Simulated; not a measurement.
Results of a calculation; reference values are marked as such.
Charge is removed step by step from the 6p level of Ds, starting from [Rn] 5f14 6d9 7s1. Code: a radial shooting solver on a logarithmic mesh with Libxc functionals. Model: scalar-relativistic Kohn-Sham, SCAN, spin-unpolarised, spherical densities, finite nucleus; meta-GGA in the generalised Kohn-Sham scheme; Fermi nuclear charge, rms radius 6.05 fm (estimated from 0.836 A^(1/3) + 0.57 fm).

| removed (e) | E - E(0) (eV) | eigenvalue (eV) | E minus straight line (eV) |
|---|---|---|---|
| 0 | 0.000 | -52.613 | 0.000 |
| 0.1 | 5.307 | -53.722 | -0.530 |
| 0.2 | 10.725 | -54.855 | -0.948 |
| 0.3 | 16.258 | -56.012 | -1.252 |
| 0.4 | 21.908 | -57.190 | -1.439 |
| 0.5 | 27.676 | -58.388 | -1.507 |
| 0.6 | 33.566 | -59.606 | -1.454 |
| 0.7 | 39.578 | -60.842 | -1.279 |
| 0.8 | 45.714 | -62.097 | -0.979 |
| 0.9 | 51.976 | -63.368 | -0.554 |
| 1 | 58.367 | -64.656 | 0.000 |

Removing the whole electron costs 58.367 eV by Delta-SCF, against 52.613 eV from minus the eigenvalue at the starting occupation. Slater's transition state (half an electron removed) gives 58.388 eV. Integrating minus the eigenvalue over the occupation (Janak's theorem) gives 58.470 eV. In this scalar-relativistic scheme the density is built from large components alone, so the theorem holds only approximately. The mean slope of the eigenvalue, de/dn, is 12.0 eV per electron.

Timing: 11 timed runs behind this needed 0.26 to 0.35 s of wall time each (median 0.33 s), on one thread (processor not recorded).
